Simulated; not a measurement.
Input (PBE-QIDH/def2-TZVPD):

Input:
```yaml
crystal:
  periodic: [false, false, false]
  atoms:
    - {symbol: W, position_ang: [-0.00000000, -0.00000000, -0.42888623]}
    - {symbol: Cl, position_ang: [0.00000000, 0.00000000, 1.86691652]}
basis:
  gaussian:
    orbitals: def2-TZVPD
hamiltonian:
  xc: {name: PBE-QIDH}
magnetization: {spin_polarized: true, initial_magnetization: 5}
correlation: {electrons: outside_noble_gas}
```

End of the output:

```
integrals: 0.05 GiB planned
649 factors; integrals over basis functions are off by at most 1.3e-3 eV
mean field: 0.35 GiB planned
mean field evaluation 1: about -14330.8641 eV, gradient 1.1e1 eV
mean field evaluation 2: about -14331.0040 eV, gradient 1.0e1 eV
mean field evaluation 4: about -14332.1881 eV, gradient 2.2e0 eV
mean field evaluation 8: about -14332.2876 eV, gradient 3.4e-1 eV
mean field evaluation 16: about -14332.2912 eV, gradient 2.5e-3 eV
mean field evaluation 32: about -14331.6816 eV, gradient 4.3e0 eV
mean field -14332.29124817 eV, -526.7019885941 hartree, gradient 6.9e-6 eV, S^2 8.763761; 4 other end points of the search recorded, 0 dependent functions left out
9 core orbitals not correlated
reference -14332.29126249 eV, -526.7019891205 hartree; 9, 4 occupied and 71, 76 virtual orbitals, 649 factors
second order -8.19473838 eV of doubles, -0.00000000 eV of singles
Total energy: -14335.02284195 eV, -526.8023728142 hartree
```

The spin state was set by rule; other spins were not relaxed.
